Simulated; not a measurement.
Isolated molecules relaxed with PBE0-D4/def2-TZVP; ΔE leaves out vibrations. CBS: MP2 limit from def2 TZ/QZ plus the TZ coupled-cluster correction, frozen cores. This one scheme is used for every species. Functionals use def2-TZVPP. B3LYP here is the variant with VWN-RPA as its local correlation; programs differ in this. For As outer-core shells are correlated without core-valence functions, which leaves a few kJ/mol of doubt a bond. Scalar relativity is left out up to krypton.

Consider the ligand exchange at the As–N bond: `CN([SiH3])[AsH2]` + NH₃ → `N[AsH2]` + `CN[SiH3]`.

**Question.** Is it downhill or uphill in electronic energy at CCSD(T)/CBS, and by how much? (An estimate is asked.)

**Answer.** The calculation gave: Uphill: ΔE = +0.16 eV.

**Question.** What do these levels give: r2SCAN-D4, B3LYP-D4, ωB97X-V, B2PLYP, PBE, r2SCAN, PBE0, B3LYP, SCS-MP2/def2-TZVPP, CCSD(T)/def2-TZVPP, HF/def2-QZVPP, MP2/def2-QZVPP? (Estimate.)

**Answer.** The calculation gave: r2SCAN-D4 0.10, B3LYP-D4 0.13, ωB97X-V 0.09, B2PLYP 0.08, PBE 0.05, r2SCAN 0.09, PBE0 0.05, B3LYP 0.00, SCS-MP2/def2-TZVPP 0.15, CCSD(T)/def2-TZVPP 0.16, HF/def2-QZVPP -0.04, MP2/def2-QZVPP 0.20 eV.

Largest T1 diagnostic among the species: 0.011.

In def2-TZVPP, CCSD(T) changes the Hartree–Fock value by +0.20 eV (the triples alone add +0.03 eV) and MP2 changes it by +0.24 eV. The D4 term adds +0.12 eV with B3LYP and +0.07 eV with PBE0; it sums over pairs of atoms, weighted by their polarisabilities, and B3LYP, whose exchange is more repulsive, gets the larger term.

Wall-clock times of runs on species here (4 to 12 atoms): PBE0-D4/def2-TZVPP single point (4 runs), 0.46 to 5.5 s each on 2 to 4 threads; PBE0-D4/def2-TZVP vibrational analysis (3 runs), 7.5 s to 2.8 min each on 2 threads. They ran on various AMD EPYC, Arm Neoverse and Intel Xeon processors (where recorded). Some hosts were shared, and the program was a development build.
